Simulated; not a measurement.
Results of a calculation; reference values are marked as such.
All-electron atom: Gd+ in [Xe] 4f7 5d1 6s1.

Level of theory: scalar-relativistic Kohn-Sham, PBE, spin-polarised, spherical densities, finite nucleus; open shells are filled with parallel spins first (spin-orbit coupling, left out, can overturn this in heavy ions); Fermi nuclear charge, rms radius 5.1569 fm (a radial shooting solver on a logarithmic mesh with Libxc functionals).

Energy parts (eV):
total: -306683.16
kinetic: 329264.82
electron-nucleus: -747711.50
Hartree: 118533.73
exchange-correlation: -6770.21

Orbitals (lengths in bohr, moments of r in powers of bohr; r(max) is where P^2 peaks):
orbital  occ.  eigenvalue (eV)      <r^2>      <r>   r(max)
1s up       1        -50100.44  0.0006549  0.02191  0.01392
1s down     1        -50100.43  0.0006549  0.02191  0.01392
2s up       1        -8276.884    0.01028  0.09329  0.07901
2s down     1        -8276.800    0.01028  0.09328  0.07901
2p up       3        -7366.768   0.008282  0.08237  0.06395
2p down     3        -7366.707   0.008282  0.08237  0.06395
3s up       1        -1840.120    0.06830   0.2445   0.2243
3s down     1        -1837.490    0.06817   0.2443   0.2242
3p up       3        -1558.094    0.06849   0.2431   0.2201
3p down     3        -1555.474    0.06834   0.2428   0.2200
3d up       5        -1185.349    0.05756   0.2213   0.1801
3d down     5        -1183.329    0.05738   0.2210   0.1800
4s up       1        -377.5267     0.3451   0.5530   0.5157
4s down     1        -371.3646     0.3450   0.5530   0.5155
4p up       3        -284.5563     0.3895   0.5853   0.5382
4p down     3        -278.4365     0.3897   0.5854   0.5380
4d up       5        -155.8983     0.4689   0.6359   0.5591
4d down     5        -149.8294     0.4707   0.6368   0.5588
5s up       1         -57.2153      1.979    1.326    1.192
5s down     1         -53.6993      2.035    1.345    1.205
5p up       3         -34.5189      2.730    1.550    1.349
5p down     3         -31.6764      2.825    1.577    1.368
4f up       7         -16.7728     0.9500   0.8534   0.5666
4f down     0         -11.2790      1.081   0.8973   0.5693
6s up       1          -9.7961      14.51    3.594    3.173
5d up       1          -9.0306      7.532    2.517    1.911
5d down     0          -7.1266      7.891    2.578    1.955

The highest occupied level is 5d up at -9.031 eV. The configuration is held as typed, so some empty levels lie below it. For comparison, the ionisation energy in NIST's Atomic Spectra Database is 12.08 eV (semi-empirical). In exact Kohn-Sham theory the highest level is minus the ionisation energy, but local and semilocal functionals leave it too shallow, through self-interaction and a potential that decays too fast; potentials with the right tail come closer.

Time and hardware: the run behind this took 0.21 s (wall time) on one thread (processor not recorded).
